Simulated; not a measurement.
Results of a calculation; reference values are marked as such.
The astatine ion At63+, configuration [Ar] 3d3 7s1 (not the ground configuration). Level of theory: Dirac Kohn-Sham, PBE, spin-unpolarised, spherical densities, point nucleus; open shells are shared between the two j in proportion to 2j + 1 (a radial shooting solver on a logarithmic mesh with Libxc functionals).

Spin-orbit splittings of the eigenvalues, e(l+1/2) - e(l-1/2), with zeta = 2 splitting/(2l+1) and mean radii in bohr:

| shell | occ. | splitting (eV) | zeta (eV) | <r> j=l-1/2 | <r> j=l+1/2 |
|---|---|---|---|---|---|
| 2p | 6 | 2633 | 1755 | 0.05162 | 0.06074 |
| 3p | 6 | 670.8 | 447.2 | 0.1474 | 0.1617 |
| 3d | 3 | 148.8 | 59.50 | 0.1385 | 0.1428 |

Run time: the calculation behind this needed 0.06 s of wall time on one thread (processor not recorded).
